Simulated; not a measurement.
Results of a calculation; reference values are marked as such.
The seaborgium ion Sg5+, configuration [Rn] 5f14 6d1. Code: a radial shooting solver on a logarithmic mesh with Libxc functionals. Model: scalar-relativistic Kohn-Sham, PBEsol, spin-polarised, spherical densities, finite nucleus; open shells are filled with parallel spins first (spin-orbit coupling, left out, can overturn this in heavy ions); Fermi nuclear charge, rms radius 5.97 fm (estimated from 0.836 A^(1/3) + 0.57 fm).

Normalised radial functions P(r) = r R(r), r in bohr:

```
   r/bohr * 6s up, o 6d down (the largest magnitude, 1.18, reaches the edge; | marks zero, & curves that meet)
0.0005501                             o *
0.0007396                             o *
0.0009944                             o  *
 0.001348                             o  *
 0.001812                             o  *
 0.002436                             o   *
 0.003302                             o   *
 0.004439                             o   *
 0.005968                             o  *
 0.008088                             o *
  0.01087                             &
  0.01462                           * o
  0.01981                         *   |o
  0.02664                       *     | o
  0.03582                        *    |  o
  0.04854                             *   o
  0.06526                             |    &
  0.08774                             |   o   *
   0.1189                             |o *
   0.1599                      *  o   |
    0.215                   *   o     |
   0.2913                          o  | *
   0.3917                             |    o         *
   0.5266                             |       * o
   0.7137              *              |   o
   0.9595  *                  o       |
     1.29        *  o                 |
    1.748          o         *        |
    2.351                o          * |
     3.16                       o     *
    4.283                            o*
    5.758                             &
```

6s up: eigenvalue -145.30 eV, 5 radial nodes at r = 0.0116, 0.0497, 0.129, 0.280, 0.590 bohr, <r> = 1.07 bohr, 90 % of the charge inside 1.52 bohr. 6d down (empty): eigenvalue -51.509 eV, 3 radial nodes at r = 0.128, 0.329, 0.796 bohr, <r> = 1.80 bohr, 90 % of the charge inside 2.61 bohr.

The calculation behind this needed 0.48 s (wall time) on one thread (processor not recorded).
